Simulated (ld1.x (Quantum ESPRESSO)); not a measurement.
# Plane-wave convergence, RRKJ potential for carbon

* Element: carbon (C)
* Generator: ld1.x (Quantum ESPRESSO) 7.5
* Type: norm-conserving RRKJ (Kleinman–Bylander form)
* Functional: PBE
* Relativity: scalar-relativistic
* Frozen core: [He]
* Valence charge: 4
* Reference configuration: 2s2 2p0 (charge +2)
* Partial waves: 2p (bound, empty): rc 2.60 bohr; 2s (bound): rc 0.85 bohr
* Local potential: the s channel
* Core correction: a·sin(br)/r model core inside 0.65 bohr
* rho0: 0.005

The pseudo-atom Hamiltonian at the reference potential is diagonalised in spherical Bessel functions j_l(qr) that vanish at 20 bohr, with q² up to the cutoff. All-electron valence levels (Ry): 2p -2.3347, 2s -2.9678.

**Question.** How do the lowest levels (Ry) of each channel move with the cutoff, and are there ghosts?

**Answer.**

```json
{"cutoff (Ry)": "8", "p #1": "-2.0394", "p #2": "-0.6438", "s #1": "-2.8312", "s #2": "-0.8506", "d #1": "-0.5933", "d #2": "-0.2923", "f #1": "-0.2620", "f #2": "-0.1473", "Σ f·Δε (mRy)": "273.2"}
{"cutoff (Ry)": "18", "p #1": "-2.3328", "p #2": "-0.7026", "s #1": "-2.9068", "s #2": "-0.8634", "d #1": "-0.5993", "d #2": "-0.2945", "f #1": "-0.2620", "f #2": "-0.1474", "Σ f·Δε (mRy)": "122.0"}
{"cutoff (Ry)": "30", "p #1": "-2.3347", "p #2": "-0.7032", "s #1": "-2.9489", "s #2": "-0.8729", "d #1": "-0.5994", "d #2": "-0.2945", "f #1": "-0.2620", "f #2": "-0.1474", "Σ f·Δε (mRy)": "37.7"}
{"cutoff (Ry)": "50", "p #1": "-2.3347", "p #2": "-0.7032", "s #1": "-2.9552", "s #2": "-0.8745", "d #1": "-0.5996", "d #2": "-0.2946", "f #1": "-0.2620", "f #2": "-0.1474", "Σ f·Δε (mRy)": "25.2"}
{"cutoff (Ry)": "70", "p #1": "-2.3347", "p #2": "-0.7032", "s #1": "-2.9599", "s #2": "-0.8754", "d #1": "-0.5997", "d #2": "-0.2946", "f #1": "-0.2620", "f #2": "-0.1474", "Σ f·Δε (mRy)": "15.8"}
{"cutoff (Ry)": "110", "p #1": "-2.3347", "p #2": "-0.7032", "s #1": "-2.9665", "s #2": "-0.8769", "d #1": "-0.5997", "d #2": "-0.2947", "f #1": "-0.2620", "f #2": "-0.1474", "Σ f·Δε (mRy)": "2.6"}
{"cutoff (Ry)": "160", "p #1": "-2.3347", "p #2": "-0.7032", "s #1": "-2.9669", "s #2": "-0.8770", "d #1": "-0.5997", "d #2": "-0.2947", "f #1": "-0.2620", "f #2": "-0.1474", "Σ f·Δε (mRy)": "1.7"}
{"cutoff (Ry)": "260", "p #1": "-2.3347", "p #2": "-0.7032", "s #1": "-2.9677", "s #2": "-0.8771", "d #1": "-0.5997", "d #2": "-0.2947", "f #1": "-0.2620", "f #2": "-0.1474", "Σ f·Δε (mRy)": "0.2"}
{"cutoff (Ry)": "400", "p #1": "-2.3347", "p #2": "-0.7032", "s #1": "-2.9678", "s #2": "-0.8772", "d #1": "-0.5997", "d #2": "-0.2947", "f #1": "-0.2620", "f #2": "-0.1474", "Σ f·Δε (mRy)": "0.0"}
```

Result: no extra level below or beside the all-electron valence levels (p, s, d, f tested); 10 mRy is reached at 90 Ry and 1 mRy at 200 Ry.

Its largest configuration-test error is +2066 meV.

Cost: the calculation behind this took 0.6 s of wall time on one thread (processor not recorded).
